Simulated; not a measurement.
Values are calculated unless marked as measured or tabulated.
Problem. Neutral seaborgium: order these configurations by energy. Level of theory: Dirac Kohn-Sham, BLYP, spin-unpolarised, spherical densities, finite nucleus; Fermi nuclear charge, rms radius of each element as measured or else 0.836 A^(1/3) + 0.57 fm (a radial shooting solver on a logarithmic mesh with Libxc functionals). Sub-shells are occupied by j as written (lower j first in brackets). [Rn] 5f14 6d(3/2: 3, 5/2: 0) 7s2 7p(1/2: 1, 3/2: 0); [Rn] 5f14 6d(3/2: 4, 5/2: 0) 7s1 7p(1/2: 1, 3/2: 0); [Rn] 5f14 6d(3/2: 4, 5/2: 0) 7s2; [Rn] 5f14 6d(3/2: 4, 5/2: 1) 7s1.

Solution. From the lowest, in eV above it: [Rn] 5f14 6d(3/2: 4, 5/2: 0) 7s2 0.000; [Rn] 5f14 6d(3/2: 3, 5/2: 0) 7s2 7p(1/2: 1, 3/2: 0) 2.375; [Rn] 5f14 6d(3/2: 4, 5/2: 1) 7s1 3.917; [Rn] 5f14 6d(3/2: 4, 5/2: 0) 7s1 7p(1/2: 1, 3/2: 0) 4.505.

Cost: 4 timed runs behind this took 0.3 to 5.4 s of wall time each, on one thread (processor not recorded).
